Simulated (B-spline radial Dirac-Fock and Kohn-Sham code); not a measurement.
Magnetic form factor of the 4d shell of Po³⁹⁺

System: Po³⁹⁺ in the configuration [Kr] 4d9.

The computed values come from a radial B-spline solver: configuration-average Dirac-Fock orbitals. ⟨j_K⟩ is the integral of the 4d radial density with the spherical Bessel function j_K(4πsr), s = sin θ/λ.

```
s (Å⁻¹)    ⟨j0⟩    ⟨j2⟩    ⟨j4⟩
      0  1.0000  0.0000  0.0000
   0.09  0.9910  0.0036  0.0000
   0.11  0.9866  0.0054  0.0000
   0.13  0.9813  0.0075  0.0000
   0.15  0.9752  0.0099  0.0000
   0.19  0.9604  0.0157  0.0001
   0.23  0.9425  0.0228  0.0002
   0.27  0.9215  0.0309  0.0004
   0.33  0.8848  0.0450  0.0008
    0.4  0.8348  0.0638  0.0016
   0.48  0.7700  0.0875  0.0032
   0.58  0.6807  0.1186  0.0065
    0.7  0.5670  0.1553  0.0126
   0.85  0.4255  0.1948  0.0239
   1.03  0.2721  0.2262  0.0426
   1.24  0.1328  0.2357  0.0686
    1.5  0.0291  0.2101  0.1001
```

Radial moments of the shell: ⟨r²⟩ = 0.1514, ⟨r⁴⟩ = 0.03368, ⟨r⁶⟩ = 0.009942 in powers of bohr.
